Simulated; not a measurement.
Results of a calculation; reference values are marked as such.
Coulomb parameter of the 5f shell of the americium ion Am2+ in the model configuration [Rn] 5f6 7p1, as a second difference U = [E(n + 0.5) + E(n - 0.5) - 2 E(n)] / (0.5)^2 with all orbitals relaxed. "Bare": the charge of the atom changes with n. "Screened": the 7p shell takes up the change at fixed total charge, which measures U(5f,5f) + U(7p,7p) - 2 U(5f,7p). Code: a radial shooting solver on a logarithmic mesh with Libxc functionals. Model: scalar-relativistic Kohn-Sham, LDA (Slater exchange, Perdew-Wang correlation), spin-unpolarised, spherical densities, point nucleus.

case	configuration	E - E(n) (eV)
start	[Rn] 5f6 7p1	0.000
bare +0.5	[Rn] 5f6.5 7p1	-9.844
bare -0.5	[Rn] 5f5.5 7p1	13.192
screened +0.5	[Rn] 5f6.5 7p0.5	-4.859
screened -0.5	[Rn] 5f5.5 7p1.5	6.136

U(bare) = 13.388 eV, U(screened by 7p) = 5.109 eV, against the Slater integral F0(5f,5f) = 19.853 eV with frozen orbitals.

Timing: 5 timed runs behind this took 0.29 to 0.39 s of wall time each (median 0.32 s), on one thread of Intel Xeon Platinum 8259CL. The hosts were shared, so the times are rough.
